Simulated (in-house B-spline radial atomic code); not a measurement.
# Excitations of Fr VIII (Fr7+) by several methods

Full response, energies in eV; labels give the largest channel, * marks a mixed state, a dash one above the method's threshold, and an imaginary frequency an unstable closed-shell reference. Computed with an all-electron radial atomic-structure program (B-spline basis): linear response of the closed shell [Xe] 4f14 5d10 6s2 with each method's own kernel (bare exchange for TDHF, static screening on G0W0 levels for BSE, the adiabatic kernel for functionals); scalar-relativistic (spin-free one-electron X2C), finite nucleus, no spin-orbit coupling, no double excitations, S, P, D and F terms only; shells from n = 4 respond. Only terms of natural parity with L up to 3 were computed.

Spin-orbit coupling is strong here, so these LS terms don't match observed levels.

| method | 6s → 6p 3P | 6s → 6p 1P | 6s → 5f 3F | α (bohr³) |
| --- | --- | --- | --- | --- |
| TDHF | 17.168 | 21.941 | 37.12 | 4.228 |
| BSE on G0W0@HF | 18.813 | 23.205 | 40.27 | 3.895 |
| LDA VWN5 | 19.817 | 23.551 | 38.41 | 3.785 |
| PBE | 19.585 | 23.461 | 37.81 | 3.817 |
| PBE0 | 19.104 | 23.101 | 37.65 | 3.911 |
| B3LYP (VWN-RPA) | 19.163 | 23.240 | 37.87 | 3.864 |
| CAM-B3LYP | 19.031 | 23.125 | 37.93 | 3.881 |
| LC-wPBE | 18.982 | 22.964 | 37.62 | 3.914 |
| wB97X | 19.534 | 22.700 | 37.97 | 3.978 |
| HSE06 | ? | ? | ? | ? |
| BHandHLYP | 18.538 | 22.824 | 37.66 | 3.974 |
| BLYP | ? | ? | ? | ? |
| PBEsol | 19.544 | 23.443 | 37.87 | 3.826 |
| BP86 | 19.548 | 23.371 | 37.81 | 3.839 |
| LDA exchange-only | 19.198 | 23.444 | 38.12 | 3.808 |
| B97-1 | 19.777 | 23.181 | 38.00 | 3.894 |
| RPBE | 19.513 | 23.432 | 37.58 | 3.836 |
| OLYP | 19.263 | 23.531 | 37.15 | 3.825 |

Problem. What does BLYP give?

Solution. 6s → 6p 3P: 19.445; 6s → 6p 1P: 23.507; 6s → 5f 3F: 37.91; α: 3.794 (eV, bohr³).

Problem. What does HSE06 give?

Solution. 6s → 6p 3P: 19.089; 6s → 6p 1P: 23.059; 6s → 5f 3F: 37.70; α: 3.913 (eV, bohr³).

Timing: 18 timed runs behind this took 1.4 to 3 s of wall time each (median 2.2 s), on one thread of Intel Xeon 6975P-C (Granite Rapids). The hosts were shared with other jobs.
